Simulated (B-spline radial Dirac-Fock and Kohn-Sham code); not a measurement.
# Neutral plutonium: differential elastic cross section for electrons at 160 eV

The computed values come from a radial atomic solver: relativistic (Dirac) partial waves in the static field of the Dirac-Fock atom with Furness-McCarthy exchange, without polarisation or absorption potentials. Below a few hundred eV the neglected polarisation potential matters, most of all at small angles.

The run's input, task.json:

```json
{"items": [{
  "Z": 94,
  "q": 0,
  "cfg": [[1, 0, 2], [2, 0, 2], [2, 1, 6], [3, 0, 2], [3, 1, 6], [3, 2, 10], [4, 0, 2], [4, 1, 6], [4, 2, 10], [4, 3, 14], [5, 0, 2], [5, 1, 6], [5, 2, 10], [5, 3, 6], [6, 0, 2], [6, 1, 6], [7, 0, 2]],
  "A": 244,
  "rrms": 5.8948,
  "do": "elastic",
  "energies": [[160.0, 0]],
  "theta": [0, 10, 20, 30, 40, 50, 60, 70, 80, 90, 100, 110, 120, 130, 140, 150, 160, 170, 180]
}]}
```

Launch: `python xray2_run.py task.json out`

```tsv
θ (°)	dσ/dΩ (a₀²/sr)	Sherman function
0	149	0.000
10	34.6	-0.011
20	4.18	-0.067
30	3.77	0.041
40	2.11	0.181
50	0.905	0.262
60	0.672	-0.094
70	0.836	-0.298
80	1.25	-0.180
90	1.44	-0.056
100	0.905	0.046
110	0.211	0.331
120	0.262	0.083
130	0.725	-0.053
140	0.607	-0.102
150	0.194	-0.236
160	0.817	-0.020
170	2.51	0.000
180	3.47	0.000
```

**Question.** What integrated cross sections go with this distribution?

**Answer.** The total elastic cross section is 23.3 a₀², the first transport cross section 10.1 a₀² and the second, weighted with (3/2) sin²θ, 12.0 a₀². The mean deflection is ⟨1 − cos θ⟩ = 0.432, and 18 % of the collisions scatter beyond 90°.

On this grid of angles the cross section has minima near 60°, 110°, 150°, from interference among the few low partial waves with large phase shifts.

Phase shifts modulo π (rad) for κ = −1 to −5: -0.828, -0.227, 0.196, 0.075, -0.846.
